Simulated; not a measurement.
All-electron atom: No II in [Rn] 5f12 6d1 7p2 (not the ground configuration). Calculated with a radial shooting solver on a logarithmic mesh with Libxc functionals: scalar-relativistic Kohn-Sham, SCAN, spin-polarised, spherical densities, finite nucleus; open shells are filled with parallel spins first (spin-orbit coupling, left out, can overturn this in heavy ions); meta-GGA in the generalised Kohn-Sham scheme; Fermi nuclear charge, rms radius 5.9 fm (estimated from 0.836 A^(1/3) + 0.57 fm).

Radial electron density D(r) = 4 pi r^2 rho(r):

r (bohr),D(r) (e/bohr),spin D(r)
0.0009413,36.23,-0.000121
0.001105,43.46,-0.000143
0.001296,51.80,-0.000168
0.001521,61.29,-0.000193
0.001785,71.89,-0.000219
0.002112,84.10,-0.000245
0.002478,96.49,-0.000264
0.002908,109.2,-0.000273
0.003413,121.7,-0.000265
0.004005,133.2,-0.000232
0.0047,142.9,-0.000161
0.005559,150.0,-0.0000320
0.006524,153.1,0.000161
0.007656,152.3,0.000440
0.008984,147.9,0.000820
0.01054,141.3,0.00131
0.01237,135.0,0.00191
0.01464,132.1,0.00264
0.01718,136.1,0.00338
0.02016,148.5,0.00413
0.02365,167.7,0.00486
0.02776,188.8,0.00565
0.03283,204.4,0.00685
0.03853,206.1,0.00910
0.04522,193.8,0.0138
0.05306,175.3,0.0232
0.06227,164.2,0.0405
0.07307,170.1,0.0699
0.08644,190.3,0.121
0.1014,203.4,0.200
0.119,192.7,0.318
0.1397,161.9,0.476
0.1639,135.8,0.647
0.1924,134.5,0.753
0.2276,149.9,0.690
0.2671,150.1,0.425
0.3134,122.0,0.0994
0.3678,83.73,0.00110
0.4316,60.27,0.342
0.5105,55.43,1.14
0.5991,55.24,1.97
0.7031,48.57,2.46
0.8251,37.38,2.47
0.9682,27.51,2.15
1.136,20.42,1.75
1.344,14.50,1.32
1.577,9.503,0.984
1.851,5.455,0.766
2.172,2.792,0.676
2.549,1.476,0.719
2.991,1.018,0.806
3.539,0.8574,0.817
4.153,0.6891,0.683
4.873,0.4559,0.455
5.719,0.2328,0.233
6.711,0.08787,0.0879
7.875,0.02350,0.0235
9.316,0.003938,0.00394
10.93,0.0004711,0.000471

D(r) has 5 maxima, at r = 0.00684, 0.0361, 0.103, 0.249, 0.562 bohr, and minima at 0.0145, 0.0643, 0.179, 0.502 bohr, inside which lie 1.80, 10.72, 30.32, 63.52 electrons.

Cost: the calculation behind this needed 0.27 s on one thread (processor not recorded).
